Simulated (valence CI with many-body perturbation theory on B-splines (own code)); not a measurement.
Level structure of Rf⁷¹⁺

Calculated by valence CI with perturbative core correlation (CI+MBPT): five valence electrons over a frozen Dirac-Fock core [Ar] 3d10, a basis of 11 s, 11 p, 10 d, 8 f, 5 g, 2 h functions for each j, with the one-electron correlation potential Σ1, the two-electron term Σ2, the three-electron term Σ3, Breit, model QED; selected CI, second order for the rest, scaled by the run's own slope (own B-spline code, finite nucleus).

No measured spectrum was set against this ion. As an estimate, large intervals hold to a few tenths of a per cent, small ones and those within an open d or f shell to about a per cent. Among the levels kept, up to 2200 cm⁻¹ of a level comes from second order outside the variational space, and about a tenth of that is noise between levels of different J, which matters for small intervals.

Levels 46 to 90 of 187, with energies above the lowest level, (4s^2 4p1/2^2 4p3/2) J=3/2. "Leading %" is the weight of the configuration and term that name the level; weights of strongly mixed levels are sums over their largest components and can fall short. In the jj column 3d3/2^4 stands for four electrons in 3d with j = 3/2. Lifetimes count E1, E2, E3, M1 and M2 decay at the calculated energies, and are blank where another channel may lead or the interval is too uncertain; long ones can be off by a factor of two.

```
No.  Configuration  Term     J  E (Ry)  Leading %                      Leading jj  Lifetime      g
 46       4s²4p4d²   ⁴G°   7/2   92.76         45   4s^2 4p1/2 4d3/2 4d5/2 (86 %)   1.19 ps  1.004
 47       4s²4p4d²   ²D°   5/2   92.96         22   4s^2 4p1/2 4d3/2 4d5/2 (88 %)    590 fs  1.033
 48       4s²4p4d²   ²H°   9/2   93.03         45   4s^2 4p1/2 4d3/2 4d5/2 (77 %)   2.53 ps  0.993
 49       4s²4p4d²   ⁴D°   3/2   93.34         40   4s^2 4p1/2 4d3/2 4d5/2 (95 %)    548 fs  1.130
 50       4s²4p4d²   ⁴P°   1/2   93.52         49   4s^2 4p1/2 4d3/2 4d5/2 (98 %)    555 fs  1.776
 51       4s²4p²4f   ⁴G°   5/2   94.68         38   4s^2 4p1/2 4p3/2 4f5/2 (84 %)    440 fs  0.937
 52       4s²4p²4f   ⁴G°   7/2   94.69         40   4s^2 4p1/2 4p3/2 4f5/2 (78 %)    227 fs  0.961
 53       4s²4p²4f   ²G°   7/2   94.77         30   4s^2 4p1/2 4p3/2 4f5/2 (57 %)   81.6 fs  1.053
 54       4s²4p²4f   ⁴F°   3/2   94.89         70   4s^2 4p1/2 4p3/2 4f5/2 (97 %)    675 fs  0.564
 55       4s²4p²4f   ²F°   5/2   94.97         31   4s^2 4p1/2 4p3/2 4f5/2 (54 %)   75.8 fs  1.011
 56       4s²4p²4f   ²D°   3/2   95.74         22   4s^2 4p1/2 4d3/2 4d5/2 (57 %)   57.6 fs  1.144
 57       4s²4p²4f   ²H°   9/2   95.87         39   4s^2 4p1/2 4p3/2 4f5/2 (73 %)    410 fs  1.019
 58       4s²4p²4f   ²F°   5/2   96.00         26   4s^2 4p1/2 4p3/2 4f5/2 (50 %)   66.1 fs  1.075
 59       4s²4p²4f   ²D°   3/2   96.16         30   4s^2 4p1/2 4p3/2 4f5/2 (59 %)   84.2 fs  1.124
 60       4s²4p²4f   ²P°   1/2   96.17         64   4s^2 4p1/2 4p3/2 4f5/2 (99 %)    897 fs  0.427
 61       4s²4p²4f   ⁴D°   7/2   96.62         22   4s^2 4p1/2 4p3/2 4f5/2 (38 %)   89.2 fs  1.144
 62       4s4p²4d²    ⁴F   3/2   97.38         44       4s 4p1/2^2 4d3/2^2 (99 %)   4.40 ps  0.498
 63       4s²4p²4f   ⁴F°   9/2   97.57         44   4s^2 4p1/2 4p3/2 4f7/2 (97 %)   1.26 ps  1.225
 64       4s²4p²4f   ²G°   7/2   97.78         40   4s^2 4p1/2 4p3/2 4f7/2 (79 %)    362 fs  1.116
 65       4s²4p²4f   ²D°   5/2   97.81         45   4s^2 4p1/2 4p3/2 4f7/2 (98 %)   1.40 ps  1.197
 66       4s4p²4d²    ⁴F   5/2   98.04         22       4s 4p1/2^2 4d3/2^2 (98 %)   4.00 ps  1.046
 67       4s²4p²4f   ²H°  11/2   98.07         65  4s^2 4p1/2 4p3/2 4f7/2 (100 %)   1.54 ps  1.143
 68       4s²4p²4f   ²F°   7/2   98.09         70   4s^2 4p1/2 4p3/2 4f7/2 (90 %)   1.09 ps  1.143
 69       4s²4p²4f   ²G°   9/2   98.18         66   4s^2 4p1/2 4p3/2 4f7/2 (89 %)   1.55 ps  1.110
 70       4s²4p²4f   ²F°   5/2   98.81         48   4s^2 4p1/2 4p3/2 4f7/2 (96 %)    985 fs  0.991
 71       4s4p²4d²    ⁴P   1/2   98.92         43       4s 4p1/2^2 4d3/2^2 (98 %)   3.69 ps  2.160
 72       4s²4p²4f   ²P°   3/2   98.94         52   4s^2 4p1/2 4p3/2 4f7/2 (95 %)   1.30 ps  1.122
 73          4s4p⁴    ⁴P   3/2  103.06         79         4s 4p1/2 4p3/2^3 (95 %)    128 fs  1.558
 74       4s²4p4d²   ⁴D°   7/2  103.18         36       4s^2 4p1/2 4d5/2^2 (92 %)    265 fs  1.230
 75       4s²4p4d²   ²G°   9/2  103.34         34       4s^2 4p1/2 4d5/2^2 (94 %)    323 fs  1.117
 76       4s²4p4d²   ²P°   3/2  103.45         29       4s^2 4p1/2 4d5/2^2 (96 %)    298 fs  1.295
 77       4s²4p4d²   ²F°   5/2  103.55         39       4s^2 4p1/2 4d5/2^2 (97 %)    330 fs  1.080
 78          4s4p⁴    ²D   5/2  104.14         65         4s 4p1/2 4p3/2^3 (95 %)    122 fs  1.308
 79       4s²4p4d²   ²P°   1/2  104.52         69       4s^2 4p1/2 4d5/2^2 (98 %)    317 fs  0.650
 80          4s4p⁴    ²P   1/2  105.45         60         4s 4p1/2 4p3/2^3 (92 %)   53.6 fs  1.348
 81          4s4p⁴    ²D   3/2  105.50         43         4s 4p1/2 4p3/2^3 (91 %)   53.9 fs  1.075
 82       4s4p²4d²    ⁴F   7/2  106.51         24   4s 4p1/2^2 4d3/2 4d5/2 (86 %)   1.16 ps  1.175
 83       4s4p²4d²    ⁴F   5/2  106.71         21   4s 4p1/2^2 4d3/2 4d5/2 (89 %)    857 fs  1.186
 84       4s4p²4d²    ²G   9/2  106.93         18   4s 4p1/2^2 4d3/2 4d5/2 (72 %)   2.52 ps  1.149
 85       4s4p²4d²    ⁴P   3/2  107.07         28   4s 4p1/2^2 4d3/2 4d5/2 (96 %)    690 fs  1.525
 86       4s4p²4d²    ²G   7/2  107.58         17   4s 4p1/2^2 4d3/2 4d5/2 (79 %)    591 fs  0.957
 87       4s4p²4d²    ²F   5/2  107.85         25   4s 4p1/2^2 4d3/2 4d5/2 (91 %)    575 fs  1.072
 88       4s4p²4d²    ²P   3/2  108.03         11   4s 4p1/2^2 4d3/2 4d5/2 (71 %)    706 fs  1.051
 89        4s4p³4f    ⁴F   7/2  108.45         25   4s 4p1/2^2 4p3/2 4f5/2 (84 %)    454 fs  1.131
 90        4s4p³4f    ⁴F   5/2  108.50         26   4s 4p1/2^2 4p3/2 4f5/2 (86 %)    498 fs  1.036
```

Where two levels of one J and parity lie close, their mixing, g and order are uncertain.

Time and hardware: the calculation behind this needed 5.4 min of wall time on one thread of Arm Neoverse V1. The host was shared with other jobs.
